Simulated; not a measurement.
All-electron atom: Fm in [Rn] 5f(up 6.5, down 5.5) 7s2 (fractional occupations, a model configuration).

All-electron calculation, scalar-relativistic Kohn-Sham, r2SCAN, spin-polarised, spherical densities, finite nucleus; meta-GGA in the generalised Kohn-Sham scheme; Fermi nuclear charge, rms radius 5.89 fm (estimated from 0.836 A^(1/3) + 0.57 fm). Program: a radial shooting solver on a logarithmic mesh with Libxc functionals.

Energy parts (eV):
total: -944150.50
kinetic: 1153664.15
electron-nucleus: -2430219.28
Hartree: 347385.41
exchange-correlation: -14980.79

Orbitals (lengths in bohr, moments of r in powers of bohr; <r^-3> diverges for s and p1/2):
[
 {"orbital": "1s up", "occ.": "1", "eigenvalue (eV)": "-142711.0", "<r^4>": "1.240e-07", "<r^-3>": "-"},
 {"orbital": "1s down", "occ.": "1", "eigenvalue (eV)": "-142711.0", "<r^4>": "1.240e-07", "<r^-3>": "-"},
 {"orbital": "2s up", "occ.": "1", "eigenvalue (eV)": "-27616.05", "<r^4>": "0.00001624", "<r^-3>": "-"},
 {"orbital": "2s down", "occ.": "1", "eigenvalue (eV)": "-27616.05", "<r^4>": "0.00001624", "<r^-3>": "-"},
 {"orbital": "2p up", "occ.": "3", "eigenvalue (eV)": "-22195.47", "<r^4>": "0.00001626", "<r^-3>": "68370"},
 {"orbital": "2p down", "occ.": "3", "eigenvalue (eV)": "-22195.47", "<r^4>": "0.00001626", "<r^-3>": "68370"},
 {"orbital": "3s up", "occ.": "1", "eigenvalue (eV)": "-7169.549", "<r^4>": "0.0005700", "<r^-3>": "-"},
 {"orbital": "3s down", "occ.": "1", "eigenvalue (eV)": "-7169.342", "<r^4>": "0.0005700", "<r^-3>": "-"},
 {"orbital": "3p up", "occ.": "3", "eigenvalue (eV)": "-5689.003", "<r^4>": "0.0007309", "<r^-3>": "17180"},
 {"orbital": "3p down", "occ.": "3", "eigenvalue (eV)": "-5688.782", "<r^4>": "0.0007309", "<r^-3>": "17180"},
 {"orbital": "3d up", "occ.": "5", "eigenvalue (eV)": "-4563.091", "<r^4>": "0.0005732", "<r^-3>": "1749"},
 {"orbital": "3d down", "occ.": "5", "eigenvalue (eV)": "-4562.920", "<r^4>": "0.0005732", "<r^-3>": "1749"},
 {"orbital": "4s up", "occ.": "1", "eigenvalue (eV)": "-1920.027", "<r^4>": "0.01103", "<r^-3>": "-"},
 {"orbital": "4s down", "occ.": "1", "eigenvalue (eV)": "-1919.934", "<r^4>": "0.01103", "<r^-3>": "-"},
 {"orbital": "4p up", "occ.": "3", "eigenvalue (eV)": "-1436.826", "<r^4>": "0.01603", "<r^-3>": "4723"},
 {"orbital": "4p down", "occ.": "3", "eigenvalue (eV)": "-1436.772", "<r^4>": "0.01603", "<r^-3>": "4723"},
 {"orbital": "4d up", "occ.": "5", "eigenvalue (eV)": "-1005.617", "<r^4>": "0.01974", "<r^-3>": "446.1"},
 {"orbital": "4d down", "occ.": "5", "eigenvalue (eV)": "-1005.545", "<r^4>": "0.01974", "<r^-3>": "446.1"},
 {"orbital": "4f up", "occ.": "7", "eigenvalue (eV)": "-570.2517", "<r^4>": "0.02013", "<r^-3>": "102.7"},
 {"orbital": "4f down", "occ.": "7", "eigenvalue (eV)": "-570.0855", "<r^4>": "0.02012", "<r^-3>": "102.6"},
 {"orbital": "5s up", "occ.": "1", "eigenvalue (eV)": "-441.4320", "<r^4>": "0.1824", "<r^-3>": "-"},
 {"orbital": "5s down", "occ.": "1", "eigenvalue (eV)": "-440.8908", "<r^4>": "0.1820", "<r^-3>": "-"},
 {"orbital": "5p up", "occ.": "3", "eigenvalue (eV)": "-287.5828", "<r^4>": "0.3087", "<r^-3>": "1200"},
 {"orbital": "5p down", "occ.": "3", "eigenvalue (eV)": "-286.8364", "<r^4>": "0.3081", "<r^-3>": "1203"},
 {"orbital": "5d up", "occ.": "5", "eigenvalue (eV)": "-139.7704", "<r^4>": "0.5952", "<r^-3>": "95.81"},
 {"orbital": "5d down", "occ.": "5", "eigenvalue (eV)": "-138.8962", "<r^4>": "0.5952", "<r^-3>": "96.00"},
 {"orbital": "5f up", "occ.": "6.5", "eigenvalue (eV)": "-5.5105", "<r^4>": "6.166", "<r^-3>": "11.43"},
 {"orbital": "5f down", "occ.": "5.5", "eigenvalue (eV)": "-4.7330", "<r^4>": "6.769", "<r^-3>": "11.33"},
 {"orbital": "6s up", "occ.": "1", "eigenvalue (eV)": "-61.5619", "<r^4>": "4.532", "<r^-3>": "-"},
 {"orbital": "6s down", "occ.": "1", "eigenvalue (eV)": "-60.9163", "<r^4>": "4.583", "<r^-3>": "-"},
 {"orbital": "6p up", "occ.": "3", "eigenvalue (eV)": "-26.0462", "<r^4>": "13.17", "<r^-3>": "176.6"},
 {"orbital": "6p down", "occ.": "3", "eigenvalue (eV)": "-25.6510", "<r^4>": "13.42", "<r^-3>": "174.3"},
 {"orbital": "7s up", "occ.": "1", "eigenvalue (eV)": "-4.1496", "<r^4>": "475.8", "<r^-3>": "-"},
 {"orbital": "7s down", "occ.": "1", "eigenvalue (eV)": "-4.1089", "<r^4>": "488.4", "<r^-3>": "-"}
]

The highest occupied level is 7s down at -4.109 eV. Spin moment in Bohr magnetons: 1. The spin density at the nucleus is 1.26 e/bohr^3 (1s 0.03, 2s -0.47, 3s -8.53, 4s 10.98, 5s -29.86, 6s 25.33, 7s 3.79). The electron density at the nucleus is 1.368e+07 e/bohr^3 (large components only). Summed over all electrons, <r^2> = 88.38 bohr^2, which gives a Langevin (diamagnetic) susceptibility term of -70 x 10^-6 cm^3/mol. The density falls to 0.001 e/bohr^3 at r = 5.06 bohr.

The calculation behind this took 0.44 s of wall time on one thread (processor not recorded).
